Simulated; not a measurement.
Results of a calculation; reference values are marked as such.
Neutral lawrencium, configuration [Rn] 5f14 7s2 6d1 (not the ground configuration). Code: a radial shooting solver on a logarithmic mesh with Libxc functionals. Model: Dirac Kohn-Sham, XLYP, spin-unpolarised, spherical densities, finite nucleus; open shells are shared between the two j in proportion to 2j + 1; Fermi nuclear charge, rms radius 5.95 fm (estimated from 0.836 A^(1/3) + 0.57 fm).

X-ray form factor f0, the Fourier transform of the density (f0(0) = 103):

sin(theta)/lambda (1/angstrom)  f0 (electrons)
0.05                                   101.452
0.1                                     97.763
0.15                                    93.233
0.2                                     88.439
0.25                                    83.590
0.3                                     78.828
0.4                                     70.040
0.5                                     62.606
0.6                                     56.494
0.8                                     47.243
1                                       40.573
1.25                                    34.308
1.5                                     29.297
2                                       21.531

Timing: the calculation behind this took 0.26 s (wall time) on one thread (processor not recorded).
